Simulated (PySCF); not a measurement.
Someone meant to run CASSCF(10,9)/STO-3G (PySCF) on H2BrFSn (SMILES [F][SnH2][Br]), singlet, at a GFN2-xTB geometry (such geometries of metal compounds can be far from the true shape) (all electrons, no relativity).

Input for PySCF:
```python
from pyscf import gto, scf, mcscf
import numpy

mol = gto.M(
    atom='''
Sn   -0.80509109   -0.27633828    0.04532908
F    -1.52688239    1.42430122   -0.55077858
Br    1.62113479    0.08063691    0.06421974
H    -1.29435882   -1.36392601   -1.16128488
H    -1.44886294   -0.46016280    1.60414708
''',
    basis='sto-3g',
    verbose=4,
)

mf = scf.RHF(mol)
mf.kernel()
mc = mcscf.CASSCF(mf, 9, 11)
mc.fix_spin_(ss=0.0)
mc.kernel()
occ = numpy.linalg.eigvalsh(mc.fcisolver.make_rdm1(mc.ci, mc.ncas, mc.nelecas))[::-1]
ss = mc.fcisolver.spin_square(mc.ci, mc.ncas, mc.nelecas)[0]
print('natural occupations', occ.round(4), ' <S^2>', round(ss, 4))
```

The log (banner, timings and long lists left out):

```
******** <class 'pyscf.scf.hf.RHF'> ********
method = RHF
initial guess = minao
damping factor = 0
level_shift factor = 0
DIIS = <class 'pyscf.scf.diis.CDIIS'>
diis_start_cycle = 1
diis_space = 8
diis_damp = 0
SCF conv_tol = 1e-09
SCF conv_tol_grad = None
SCF max_cycles = 50
direct_scf = True
direct_scf_tol = 1e-13
Set gradient conv threshold to 3.16228e-05
Initial guess from minao.
init E= -8586.13017473055
  HOMO = -0.730502517264476  LUMO = -0.315456521267135  gap/eV = 11.29398
cycle= 1 E= -8607.14211221404  delta_E=  -21  |g|= 0.408  |ddm|= 2.49
  HOMO = -0.238063474080318  LUMO = 0.272056089736131  gap/eV = 13.88106
cycle= 2 E= -8607.22847403483  delta_E= -0.0864  |g|= 0.0746  |ddm|= 0.931
  HOMO = -0.300009399581669  LUMO = 0.287052582245209  gap/eV = 15.97477
cycle= 3 E= -8607.23207429159  delta_E= -0.0036  |g|= 0.0215  |ddm|= 0.19
  HOMO = -0.307825664466185  LUMO = 0.284124673735532  gap/eV = 16.10779
cycle= 4 E= -8607.23251119938  delta_E= -0.000437  |g|= 0.00637  |ddm|= 0.0668
  HOMO = -0.307462711976002  LUMO = 0.285307089355247  gap/eV = 16.13009
cycle= 5 E= -8607.23255408712  delta_E= -4.29e-05  |g|= 0.000685  |ddm|= 0.0278
  HOMO = -0.307288152230545  LUMO = 0.285335314022482  gap/eV = 16.12611
cycle= 6 E= -8607.23255452768  delta_E= -4.41e-07  |g|= 0.000112  |ddm|= 0.00249
  HOMO = -0.307304596332909  LUMO = 0.285328650068434  gap/eV = 16.12637
cycle= 7 E= -8607.23255454098  delta_E= -1.33e-08  |g|= 3.74e-05  |ddm|= 0.000398
  HOMO = -0.307300109331212  LUMO = 0.285329145691715  gap/eV = 16.12626
cycle= 8 E= -8607.23255454291  delta_E= -1.93e-09  |g|= 9.03e-06  |ddm|= 0.000174
  HOMO = -0.307301258944812  LUMO = 0.285329196910685  gap/eV = 16.12630
cycle= 9 E= -8607.23255454305  delta_E= -1.33e-10  |g|= 1.07e-06  |ddm|= 4.7e-05
  HOMO = -0.307301491689447  LUMO = 0.285329115001713  gap/eV = 16.12630
Extra cycle  E= -8607.23255454303  delta_E= 1.46e-11  |g|= 4.57e-07  |ddm|= 3.08e-06
converged SCF energy = -8607.23255454303
Traceback (most recent call last):
  File "input.py", line 20, in <module>
  File "site-packages/pyscf/mcscf/mc1step.py", line 870, in kernel
  File "site-packages/pyscf/mcscf/casci.py", line 875, in check_sanity
  File "site-packages/pyscf/mcscf/casci.py", line 825, in ncore
AssertionError
```

Task: Find the mistake and give the fix.

Result: The active electrons leave an odd number for the core. The run stops with an error: `AssertionError`. Mend: 10 active electrons.
```diff
 mf.kernel()
-mc = mcscf.CASSCF(mf, 9, 11)
+mc = mcscf.CASSCF(mf, 9, 10)
 mc.fix_spin_(ss=0.0)
```
The mended run converges to -8607.29744 Eh.
